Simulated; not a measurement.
Species: Mc I. Configuration: [Rn] 5f14 6d10 7s2 7p3 (a chosen configuration; the ground configuration is not known).

All-electron calculation, scalar-relativistic Kohn-Sham, r2SCAN, spin-polarised, spherical densities, finite nucleus; open shells are filled with parallel spins first (spin-orbit coupling, left out, can overturn this in heavy ions); meta-GGA in the generalised Kohn-Sham scheme; Fermi nuclear charge, rms radius 6.1 fm (estimated from 0.836 A^(1/3) + 0.57 fm); hard spherical wall at 2.5 bohr. Program: a radial shooting solver on a logarithmic mesh with Libxc functionals.

Energy parts (eV):
| part | energy |
|---|---|
| total | -1372099.78 |
| kinetic | 1863743.54 |
| electron-nucleus | -3704147.93 |
| Hartree | 487915.89 |
| exchange-correlation | -19611.28 |

Orbitals (lengths in bohr, moments of r in powers of bohr; <r^-3> diverges for s and p1/2; r(90%) holds 90 % of the orbital's charge):
[
 {"orbital": "1s up", "occ.": "1", "eigenvalue (eV)": "-207008.5", "<1/r>": "201.3", "r(90%)": "0.0179", "<r^-3>": "-"},
 {"orbital": "1s down", "occ.": "1", "eigenvalue (eV)": "-207008.2", "<1/r>": "201.3", "r(90%)": "0.0179", "<r^-3>": "-"},
 {"orbital": "2s up", "occ.": "1", "eigenvalue (eV)": "-42738.11", "<1/r>": "47.51", "r(90%)": "0.0621", "<r^-3>": "-"},
 {"orbital": "2s down", "occ.": "1", "eigenvalue (eV)": "-42738.03", "<1/r>": "47.51", "r(90%)": "0.0621", "<r^-3>": "-"},
 {"orbital": "2p up", "occ.": "3", "eigenvalue (eV)": "-31433.23", "<1/r>": "32.57", "r(90%)": "0.0662", "<r^-3>": "132500"},
 {"orbital": "2p down", "occ.": "3", "eigenvalue (eV)": "-31433.07", "<1/r>": "32.57", "r(90%)": "0.0662", "<r^-3>": "132500"},
 {"orbital": "3s up", "occ.": "1", "eigenvalue (eV)": "-11524.20", "<1/r>": "16.77", "r(90%)": "0.152", "<r^-3>": "-"},
 {"orbital": "3s down", "occ.": "1", "eigenvalue (eV)": "-11524.08", "<1/r>": "16.77", "r(90%)": "0.152", "<r^-3>": "-"},
 {"orbital": "3p up", "occ.": "3", "eigenvalue (eV)": "-8514.916", "<1/r>": "12.77", "r(90%)": "0.170", "<r^-3>": "35350"},
 {"orbital": "3p down", "occ.": "3", "eigenvalue (eV)": "-8514.807", "<1/r>": "12.77", "r(90%)": "0.170", "<r^-3>": "35350"},
 {"orbital": "3d up", "occ.": "5", "eigenvalue (eV)": "-6787.578", "<1/r>": "11.41", "r(90%)": "0.162", "<r^-3>": "2962"},
 {"orbital": "3d down", "occ.": "5", "eigenvalue (eV)": "-6787.459", "<1/r>": "11.41", "r(90%)": "0.162", "<r^-3>": "2961"},
 {"orbital": "4s up", "occ.": "1", "eigenvalue (eV)": "-3320.644", "<1/r>": "7.300", "r(90%)": "0.312", "<r^-3>": "-"},
 {"orbital": "4s down", "occ.": "1", "eigenvalue (eV)": "-3320.432", "<1/r>": "7.299", "r(90%)": "0.312", "<r^-3>": "-"},
 {"orbital": "4p up", "occ.": "3", "eigenvalue (eV)": "-2347.083", "<1/r>": "5.831", "r(90%)": "0.357", "<r^-3>": "10400"},
 {"orbital": "4p down", "occ.": "3", "eigenvalue (eV)": "-2346.897", "<1/r>": "5.831", "r(90%)": "0.357", "<r^-3>": "10400"},
 {"orbital": "4d up", "occ.": "5", "eigenvalue (eV)": "-1688.221", "<1/r>": "5.192", "r(90%)": "0.377", "<r^-3>": "825.6"},
 {"orbital": "4d down", "occ.": "5", "eigenvalue (eV)": "-1688.011", "<1/r>": "5.193", "r(90%)": "0.377", "<r^-3>": "825.6"},
 {"orbital": "4f up", "occ.": "7", "eigenvalue (eV)": "-1091.382", "<1/r>": "4.816", "r(90%)": "0.368", "<r^-3>": "193.2"},
 {"orbital": "4f down", "occ.": "7", "eigenvalue (eV)": "-1091.172", "<1/r>": "4.816", "r(90%)": "0.368", "<r^-3>": "193.2"},
 {"orbital": "5s up", "occ.": "1", "eigenvalue (eV)": "-858.8927", "<1/r>": "3.447", "r(90%)": "0.605", "<r^-3>": "-"},
 {"orbital": "5s down", "occ.": "1", "eigenvalue (eV)": "-858.3401", "<1/r>": "3.447", "r(90%)": "0.605", "<r^-3>": "-"},
 {"orbital": "5p up", "occ.": "3", "eigenvalue (eV)": "-535.3899", "<1/r>": "2.786", "r(90%)": "0.709", "<r^-3>": "2992"},
 {"orbital": "5p down", "occ.": "3", "eigenvalue (eV)": "-534.9710", "<1/r>": "2.786", "r(90%)": "0.708", "<r^-3>": "2990"},
 {"orbital": "5d up", "occ.": "5", "eigenvalue (eV)": "-292.7843", "<1/r>": "2.385", "r(90%)": "0.811", "<r^-3>": "212.5"},
 {"orbital": "5d down", "occ.": "5", "eigenvalue (eV)": "-292.3210", "<1/r>": "2.386", "r(90%)": "0.810", "<r^-3>": "212.6"},
 {"orbital": "5f up", "occ.": "7", "eigenvalue (eV)": "-72.3616", "<1/r>": "1.954", "r(90%)": "0.995", "<r^-3>": "37.42"},
 {"orbital": "5f down", "occ.": "7", "eigenvalue (eV)": "-71.7379", "<1/r>": "1.956", "r(90%)": "0.995", "<r^-3>": "37.50"},
 {"orbital": "6s up", "occ.": "1", "eigenvalue (eV)": "-139.9811", "<1/r>": "1.583", "r(90%)": "1.23", "<r^-3>": "-"},
 {"orbital": "6s down", "occ.": "1", "eigenvalue (eV)": "-138.9575", "<1/r>": "1.580", "r(90%)": "1.23", "<r^-3>": "-"},
 {"orbital": "6p up", "occ.": "3", "eigenvalue (eV)": "-51.7335", "<1/r>": "1.199", "r(90%)": "1.56", "<r^-3>": "609.7"},
 {"orbital": "6p down", "occ.": "3", "eigenvalue (eV)": "-51.1824", "<1/r>": "1.197", "r(90%)": "1.56", "<r^-3>": "604.7"},
 {"orbital": "6d up", "occ.": "5", "eigenvalue (eV)": "12.7263", "<1/r>": "0.9291", "r(90%)": "1.87", "<r^-3>": "32.17"},
 {"orbital": "6d down", "occ.": "5", "eigenvalue (eV)": "13.7647", "<1/r>": "0.9393", "r(90%)": "1.85", "<r^-3>": "32.96"},
 {"orbital": "6f up", "occ.": "0", "eigenvalue (eV)": "69.3862", "<1/r>": "0.7952", "r(90%)": "2.05", "<r^-3>": "6.369"},
 {"orbital": "6f down", "occ.": "0", "eigenvalue (eV)": "71.9922", "<1/r>": "0.8091", "r(90%)": "2.03", "<r^-3>": "6.712"},
 {"orbital": "7s up", "occ.": "1", "eigenvalue (eV)": "23.5023", "<1/r>": "0.8395", "r(90%)": "2.05", "<r^-3>": "-"},
 {"orbital": "7s down", "occ.": "1", "eigenvalue (eV)": "26.4123", "<1/r>": "0.8583", "r(90%)": "2.04", "<r^-3>": "-"},
 {"orbital": "7p up", "occ.": "3", "eigenvalue (eV)": "63.6466", "<1/r>": "0.8666", "r(90%)": "2.12", "<r^-3>": "393.5"},
 {"orbital": "7p down", "occ.": "0", "eigenvalue (eV)": "68.0485", "<1/r>": "0.8729", "r(90%)": "2.12", "<r^-3>": "401.6"},
 {"orbital": "7d up", "occ.": "0", "eigenvalue (eV)": "116.3244", "<1/r>": "0.9488", "r(90%)": "2.15", "<r^-3>": "46.29"},
 {"orbital": "7d down", "occ.": "0", "eigenvalue (eV)": "120.4294", "<1/r>": "0.9383", "r(90%)": "2.15", "<r^-3>": "45.21"}
]

The highest occupied level is 7p up at 63.647 eV. The density falls to 0.001 e/bohr^3 at r = 2.46 bohr.

The calculation behind this took 0.62 s of wall time on one thread (processor not recorded).
